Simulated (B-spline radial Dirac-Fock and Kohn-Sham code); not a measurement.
Bk⁴⁸⁺: eigenvalues, ΔSCF and the reference

System: the Bk⁴⁸⁺ ion in the configuration [Kr] 4d10 4f3.

The density-functional columns are spherical, spin-unpolarised Dirac-Kohn-Sham results without Breit or QED terms: −ε is minus the orbital energy of the initial state and ΔSCF the difference of two total energies. The reference in the last column comes from ΔSCF Dirac-Fock with Breit, self-energy and vacuum polarisation, finite nucleus, configuration average. All numbers are from a radial atomic solver, in eV; a selection of levels is shown. For the 1s level of heavy atoms much of the gap between ΔSCF and the reference is the Breit and QED part, -889.1 eV here; for other levels the error of the functional can be larger.

```
     level    LDA −ε  LDA ΔSCF  Dirac-Fock
    K (1s)  133826.4  134699.3    133807.2
   L1 (2s)   27303.6   27496.9     27516.8
L2 (2p1/2)   26492.7   26739.2     26621.8
L3 (2p3/2)   21500.5   21691.8     21684.9
   M1 (3s)    8621.5    8697.5      8762.5
M2 (3p1/2)    8247.9    8329.0      8360.9
M3 (3p3/2)    7066.6    7137.7      7180.5
M4 (3d3/2)    6477.8    6560.1      6565.9
M5 (3d5/2)    6244.9    6324.0      6336.3
   N1 (4s)    3679.0    3719.1      3754.2
N2 (4p1/2)    3508.4    3549.2      3569.5
N3 (4p3/2)    3145.1    3182.2      3206.8
N4 (4d3/2)    2878.6    2917.0      2918.1
N5 (4d5/2)    2808.3    2845.8      2848.7
 N6,7 (4f)    2469.9    2510.8      2507.6
```

Values without a named source are computed, but for edge energies of neutral atoms, which are taken from tables.
